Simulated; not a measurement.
Results of a calculation; reference values are marked as such.
Species: K+. Configuration: [Ar]. Code: a radial shooting solver on a logarithmic mesh with Libxc functionals. Model: scalar-relativistic Kohn-Sham, PBE, spin-unpolarised, spherical densities, point nucleus.

Normalised radial functions P(r) = r R(r), r in bohr:

r,2s,3s,3p
0.007726,0.3152,0.1087,0.0040
0.009822,0.3835,0.1323,0.0063
0.01249,0.4611,0.1590,0.0099
0.01587,0.5458,0.1881,0.0154
0.02018,0.6332,0.2180,0.0237
0.02565,0.7147,0.2458,0.0363
0.03261,0.7771,0.2666,0.0547
0.04146,0.8015,0.2738,0.0812
0.05228,0.7658,0.2596,0.1166
0.06646,0.6410,0.2134,0.1650
0.08449,0.4032,0.1269,0.2257
0.1074,0.0429,-0.0024,0.2955
0.1365,-0.4202,-0.1654,0.3657
0.1736,-0.9261,-0.3350,0.4199
0.2207,-1.3735,-0.4644,0.4338
0.2805,-1.6437,-0.4939,0.3790
0.3538,-1.6548,-0.3795,0.2395
0.4497,-1.4046,-0.1014,0.0034
0.5717,-0.9863,0.2885,-0.2967
0.7268,-0.5573,0.6780,-0.5975
0.9239,-0.2445,0.9352,-0.8194
1.175,-0.0787,0.9693,-0.8928
1.493,-0.0173,0.7946,-0.8038
1.898,-0.0024,0.5194,-0.6038
2.394,-0.0002,0.2740,-0.3833
3.043,0.0000,0.1085,-0.1957
3.869,0.0000,0.0310,-0.0778
4.918,0.0000,0.0059,-0.0224

2s: eigenvalue -359.57 eV, 1 radial node at r = 0.110 bohr, <r> = 0.388 bohr, 90 % of the charge inside 0.604 bohr. 3s: eigenvalue -41.452 eV, 2 radial nodes at r = 0.107, 0.481 bohr, <r> = 1.27 bohr, 90 % of the charge inside 1.91 bohr. 3p: eigenvalue -24.884 eV, 1 radial node at r = 0.451 bohr, <r> = 1.43 bohr, 90 % of the charge inside 2.22 bohr.

Time and hardware: the run behind this took 0.07 s of wall time on one thread (processor not recorded).
